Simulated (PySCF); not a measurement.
Intended: acetaldehyde (C$_{2}$H$_{4}$O), singlet, at a GFN2-xTB geometry, PySCF with frozen-core DF-MP2/def2-SVP.

Here is a job for PySCF.
```python
from pyscf import gto, scf, mp

mol = gto.Mole()
mol.atom = '''
    O     1.206726    0.366445    0.006425
    C     0.012482    0.452287    0.003270
    H    -0.488522    1.441926    0.008759
    C    -0.943930   -0.697041   -0.007958
    H    -0.410360   -1.643669   -0.013036
    H    -1.585889   -0.636922    0.869088
    H    -1.580345   -0.624370   -0.888089
'''
mol.basis = 'def2-svp'
mol.charge = 0
mol.spin = 0
mol.verbose = 4
mol.build()

mf = scf.RHF(mol)
mf = mf.density_fit(auxbasis='def2-universal-jkfit')
mf.kernel()

pt = mp.MP2(mf)
pt.kernel(3)
print('E(MP2) = %.10f' % pt.e_tot)
```

What the program printed (banner, timings and long lists left out):

```
PySCF version 2.14.0

[INPUT] verbose = 4
[INPUT] num. atoms = 7
[INPUT] num. electrons = 24
[INPUT] charge = 0
[INPUT] spin (= nelec alpha-beta = 2S) = 0
[INPUT] symmetry False subgroup None
[INPUT] Mole.unit = angstrom
[INPUT] Symbol           X                Y                Z      unit          X                Y                Z       unit  Magmom
[INPUT]  1 O      1.206726000000   0.366445000000   0.006425000000 AA    2.280381647392   0.692480689716   0.012141490350 Bohr   0.0
[INPUT]  2 C      0.012482000000   0.452287000000   0.003270000000 AA    0.023587561487   0.854698559701   0.006179404427 Bohr   0.0
[INPUT]  3 H     -0.488522000000   1.441926000000   0.008759000000 AA   -0.923172785825   2.724845231890   0.016552111125 Bohr   0.0
[INPUT]  4 C     -0.943930000000  -0.697041000000  -0.007958000000 AA   -1.783769180761  -1.317216587593  -0.015038440499 Bohr   0.0
[INPUT]  5 H     -0.410360000000  -1.643669000000  -0.013036000000 AA   -0.775468012477  -3.106084249438  -0.024634469760 Bohr   0.0
[INPUT]  6 H     -1.585889000000  -0.636922000000   0.869088000000 AA   -2.996895873960  -1.203608142710   1.642338298146 Bohr   0.0
[INPUT]  7 H     -1.580345000000  -0.624370000000  -0.888089000000 AA   -2.986419232326  -1.179888300395  -1.678244984239 Bohr   0.0

nuclear repulsion = 70.0715218998421
number of shells = 30
number of NR pGTOs = 100
number of NR cGTOs = 62
basis = def2-svp
ecp = {}

******** <class 'pyscf.df.df_jk.DFRHF'> ********
method = DFRHF
initial guess = minao
damping factor = 0
level_shift factor = 0
DIIS = <class 'pyscf.scf.diis.CDIIS'>
diis_start_cycle = 1
diis_space = 8
diis_damp = 0
SCF conv_tol = 1e-09
SCF conv_tol_grad = None
SCF max_cycles = 50
direct_scf = False
Set gradient conv threshold to 3.16228e-05
Initial guess from minao.
******** <class 'pyscf.df.df.DF'> ********
auxbasis = def2-universal-jkfit
init E= -153.130976378137
  HOMO = -0.307228089347086  LUMO = 0.0134012464051434  gap/eV = 8.72477
cycle= 1 E= -152.680261191874  delta_E= 0.451  |g|= 0.703  |ddm|= 2.46
  HOMO = -0.333431427404821  LUMO = 0.120927545922801  gap/eV = 12.36374
cycle= 2 E= -152.737940766967  delta_E= -0.0577  |g|= 0.575  |ddm|= 1.01
  HOMO = -0.419575335991829  LUMO = 0.136523998116926  gap/eV = 15.13223
cycle= 3 E= -152.798831126794  delta_E= -0.0609  |g|= 0.0513  |ddm|= 0.526
  HOMO = -0.416432548872048  LUMO = 0.155501632574382  gap/eV = 15.56312
cycle= 4 E= -152.800259078542  delta_E= -0.00143  |g|= 0.0179  |ddm|= 0.103
  HOMO = -0.423096501002131  LUMO = 0.152295040600023  gap/eV = 15.65720
cycle= 5 E= -152.800445622381  delta_E= -0.000187  |g|= 0.00796  |ddm|= 0.0509
  HOMO = -0.423616969928829  LUMO = 0.153602093673653  gap/eV = 15.70693
cycle= 6 E= -152.800491058785  delta_E= -4.54e-05  |g|= 0.00272  |ddm|= 0.0274
  HOMO = -0.424457459451922  LUMO = 0.153569231610049  gap/eV = 15.72891
cycle= 7 E= -152.800495259158  delta_E= -4.2e-06  |g|= 0.000589  |ddm|= 0.00774
  HOMO = -0.424529604255594  LUMO = 0.153610610625235  gap/eV = 15.73200
cycle= 8 E= -152.800495446717  delta_E= -1.88e-07  |g|= 7.6e-05  |ddm|= 0.0012
  HOMO = -0.424523060768037  LUMO = 0.153593080108489  gap/eV = 15.73134
cycle= 9 E= -152.800495450376  delta_E= -3.66e-09  |g|= 1.61e-05  |ddm|= 0.00026
  HOMO = -0.424525328850904  LUMO = 0.15359233384287  gap/eV = 15.73138
cycle= 10 E= -152.800495450496  delta_E= -1.21e-10  |g|= 4.7e-06  |ddm|= 3.15e-05
  HOMO = -0.424524542440318  LUMO = 0.153592738458769  gap/eV = 15.73137
Extra cycle  E= -152.800495450503  delta_E= -6.2e-12  |g|= 1.84e-06  |ddm|= 6.17e-06
converged SCF energy = -152.800495450503

******** <class 'pyscf.mp.dfmp2.DFRMP2'> ********
nocc = 12, nmo = 62
E(DFRMP2) = -153.264460364492  E_corr = -0.463964913989397
E(SCS-DFRMP2) = -153.258868477547  E_corr = -0.458373027044061
E_corr(same-spin) = -0.113521003549864
E_corr(oppo-spin) = -0.350443910439533
E(MP2) = -153.2644603645
```

Problem. Why isn't this the intended calculation, and what should change?

Solution. The core count was passed to kernel() in place of the constructor, so no orbitals were frozen (nocc = 12 in place of 9). The run ends without an error, but with the wrong result: -153.26446 Eh against -153.25600 Eh for the correct input (-5.31 kcal/mol). Signs: MP2 correlation energy -0.4640 Eh in place of -0.4555 Eh. Mend: mp.MP2(mf, frozen=3).
```diff
-pt = mp.MP2(mf)
-pt.kernel(3)
+pt = mp.MP2(mf, frozen=3)
+pt.kernel()
 print('E(MP2) = %.10f' % pt.e_tot)
```
